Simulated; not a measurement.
Br3+, 32 electrons, occupied as [Ar] 3d10 4s1.75 4p2.25 (fractional occupations, a model configuration).

All-electron calculation, Dirac Kohn-Sham, PBE, spin-unpolarised, spherical densities, finite nucleus; open shells fill j = l - 1/2 first; Fermi nuclear charge, rms radius 4.1629 fm. Program: a radial shooting solver on a logarithmic mesh with Libxc functionals.

Energy parts (hartree):
total: -2603.92534
kinetic: 2670.28398
electron-nucleus: -6244.77239
Hartree: 1061.63016
exchange-correlation: -91.06710

Orbitals (lengths in bohr, moments of r in powers of bohr; <r^-3> diverges for s and p1/2):
orbital  occ.  eigenvalue (hartree)     <r^2>  <r^-3>      <r>   <1/r>  small-component weight
1s1/2       2             -490.7042  0.002461       -  0.04275   35.66                1.61e-02
2s1/2       2             -65.09149   0.04230       -   0.1893   7.956                3.18e-03
2p1/2       2             -58.76014   0.03251       -   0.1627   7.923                3.18e-03
2p3/2       4             -57.01407   0.03396    1299   0.1666   7.663                3.10e-03
3s1/2       2             -10.16432    0.3493       -   0.5509   2.607                7.67e-04
3p1/2       2              -7.96181    0.3628       -   0.5564   2.490                7.16e-04
3p3/2       4              -7.71023    0.3763   188.9   0.5668   2.428                6.96e-04
3d3/2       4              -3.88969    0.4232   23.96   0.5849   2.169                5.76e-04
3d5/2       6              -3.84957    0.4288   23.17   0.5889   2.153                5.71e-04
4s1/2    1.75              -1.99454     2.706       -    1.547  0.8612                1.35e-04
4p1/2       2              -1.48641     3.476       -    1.747  0.7529                1.07e-04
4p3/2    0.25              -1.45948     3.580   20.37    1.773  0.7398                1.05e-04

The highest occupied level is 4p3/2 at -39.715 eV. The density falls to 0.001 e/bohr^3 at r = 3.30 bohr. The electron density at the nucleus is 4.437e+04 e/bohr^3.

Run on one thread of a shared host, so times are rough (Arm Neoverse N1): 0.12 s of CPU time, 0.12 s wall, 13 iterations on 2189 mesh points.
